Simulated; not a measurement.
Ti I, configuration [Ar] 3d2 4s2. All-electron calculation, non-relativistic Kohn-Sham, r2SCAN, spin-polarised, spherical densities, point nucleus; open shells are filled with parallel spins first; meta-GGA in the generalised Kohn-Sham scheme. Program: a radial shooting solver on a logarithmic mesh with Libxc functionals.

Local quantities along the radius. ELF = 1/(1 + alpha^2) is the electron localisation function; alpha = (tau - tau_W)/tau_unif compares the Pauli kinetic energy density with that of the uniform gas (summed over spins); r v_xc is r times the local exchange-correlation potential of spin up (hartree bohr, multiplicative part alone); -r V(r) is the screened charge that the Kohn-Sham potential of spin up presents (atomic units); 4 pi r^2 rho is in e/bohr.

r (bohr)    ELF    alpha   r v_xc  -r V(r)  4 pi r^2 rho
0.004505  1.000  0.01491  -0.1262    21.72         1.493
0.005161  1.000  0.01550  -0.1390    21.67         1.903
0.005913  1.000  0.01621  -0.1534    21.62         2.417
0.006828  1.000  0.01711  -0.1705    21.55         3.097
0.007823  1.000  0.01816  -0.1885    21.48         3.891
0.008963  1.000  0.01943  -0.2085    21.40         4.858
0.01027   1.000  0.02101  -0.2306    21.30         6.022
0.01176   0.999  0.02297  -0.2548    21.20         7.402
0.01348   0.999  0.02546  -0.2812    21.08         9.013
0.01544   0.999  0.02864  -0.3098    20.94         10.86
0.01769   0.999  0.03279  -0.3405    20.78         12.91
0.02027   0.999  0.03829  -0.3731    20.60         15.15
0.02322   0.998  0.04574  -0.4075    20.40         17.48
0.0266    0.997  0.05606  -0.4432    20.17         19.82
0.03048   0.995  0.07075  -0.4800    19.92         22.00
0.03492   0.992  0.09223  -0.5177    19.64         23.87
0.04001   0.985   0.1246  -0.5562    19.33         25.24
0.04584   0.970   0.1747  -0.5961    18.99         25.96
0.05251   0.939   0.2543  -0.6368    18.62         25.91
0.06065   0.867   0.3918  -0.6701    18.18         25.04
0.06948   0.735   0.6004  -0.6553    17.68         23.62
0.07961   0.547   0.9095  -0.5667    17.07         21.92
0.0912    0.374    1.294  -0.5218    16.47         20.39
0.1045    0.278    1.611  -0.5738    15.92         19.51
0.1197    0.268    1.653  -0.6674    15.36         19.66
0.1372    0.339    1.395  -0.6773    14.66         20.96
0.1571    0.484    1.033  -0.8067    14.05         23.16
0.18      0.645   0.7411  -0.9189    13.38         25.63
0.2062    0.763   0.5568  -0.9743    12.63         27.51
0.2363    0.826   0.4584   -1.001    11.85         27.91
0.2707    0.847   0.4258   -1.038    11.08         26.33
0.3102    0.823   0.4636   -1.052    10.32         22.84
0.3553    0.718   0.6263  -0.9986    9.520         18.15
0.4071    0.463    1.077  -0.7236    8.515         13.42
0.4664    0.198    2.015  -0.7167    7.781         9.816
0.5387    0.120    2.709  -0.7720    7.050         8.002
0.6171    0.211    1.933  -0.7306    6.244         8.091
0.707     0.497    1.007   -1.054    5.792         9.164
0.81      0.736   0.5993   -1.176    5.154         10.14
0.928     0.821   0.4674   -1.188    4.456         10.23
1.063     0.827   0.4581   -1.200    3.842         9.211
1.218     0.778   0.5345   -1.179    3.296         7.392
1.396     0.657   0.7230   -1.083    2.776         5.333
1.599     0.448    1.109  -0.9206    2.274         3.536
1.832     0.234    1.811  -0.7594    1.838         2.262
2.099     0.133    2.556  -0.7570    1.603         1.517
2.404     0.142    2.456  -0.7482    1.393         1.151
2.755     0.289    1.568  -0.8304    1.299        0.9724
3.156     0.538   0.9258  -0.8081    1.129        0.8394
3.616     0.746   0.5839  -0.8475    1.051        0.6865
4.143     0.857   0.4080  -0.8183   0.9360        0.5098
4.784     0.902   0.3290  -0.7409   0.7996        0.3259
5.481     0.911   0.3122  -0.5984   0.6253        0.1849
6.28      0.896   0.3404  -0.2307   0.2414       0.08956
7.195     0.846   0.4262   0.4750  -0.4713       0.03644
8.243     0.735   0.6005  -0.1812   0.1823       0.01226
9.443     0.520   0.9600  -0.1709   0.1711      0.003362
10.82     0.235    1.804  -0.1035   0.1035     0.0007366
12.4      0.058    4.044   0.1149  -0.1149     0.0001264

On this mesh the ELF has minima near r = 0.12, 0.54, 2.1 bohr, which separate the shells, and maxima near 0.27 (0.85), 1.1 (0.83), 5.5 (0.91).

Time and hardware: the run behind this took 0.24 s of wall time on one thread of Arm Neoverse N1. The host was shared with other jobs, which can slow a run.
